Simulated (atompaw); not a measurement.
**Building the PAW (atompaw) potential for tin (Sn) (PBE, scalar-relativistic).**

The input file (atompaw 4.2.0.5):

```
Sn 50
GGA-PBE scalarrelativistic loggrid 1500 logderivrange -3 5 201
5 5 4 0 0 0
5 1 1.75
0 0 0
c
c
c
c
v
c
c
c
v
c
c
2
2.80 2.25 2.55 2.35
y
-0.5
n
y
0.1
n
y
-0.1
n
custom polynom vanderbiltortho sinc
3 0 troulliermartins
2.80
2.80
2.80
2.80
2.80
PWSCFOUT
UPFDX 0.0125d0 UPFXMIN -7.d0 UPFZMESH 50.d0
END
```

Command:

```bash
atompaw < Sn.input > Sn.log
```

Output (summary file):

```
[... start of the log left out ...]
 Total energy
   Total                    :   -12354.32293778451094
   Valence                  :     -333.52185479092611

 PAW parameters:
       lmax =            2
         rc =    2.8098711391894646
        irc =         1115
   rc_shape =    2.2606835054942001
    rc_vloc =    2.5534658673978812
    rc_core =    2.3611806159252438
   Vloc: Norm-conserving Troullier-Martins with l= 3;e=   0.0000E+00
   Projector type: polynomial pseudization + Vanderbilt ortho.
   Sinc^2 compensation charge shape zeroed at   2.2607E+00

 Number of basis functions     5
 No.   n  nodes  l      Energy         Cp coeff         Occ
  1    5    4    0   -0.8997742E+00  0.1018325E+04  0.2000000E+01
  2  999    5    0   -0.5000000E+00  0.8524535E+02  0.0000000E+00
  3    5    3    1   -0.3836072E+00  0.2819865E+04  0.1750000E+01
  4  999    4    1    0.1000000E+00  0.3736509E+03  0.0000000E+00
  5  999    2    2   -0.1000000E+00  0.4478294E+01  0.0000000E+00

 Eigenvalues of overlap operator (in the basis of projectors):
    1       -8.89656241E-02
    2        2.57918770E-01
    3        3.08213644E+01
    4        5.05113920E+03
    5        1.76022281E+04

The overlap operator has at least one negative eigenvalue!
It might be not positive definite...
Program is stopping.
This probably means that your projectors are too similar
or that your PAW basis is incomplete.
Advice: try to change your input parameters (f.i. : reference energies).
```

The run stopped because the overlap operator built from these waves and projectors is not positive definite.

The run took about 3.2 s on one core of a shared server CPU.
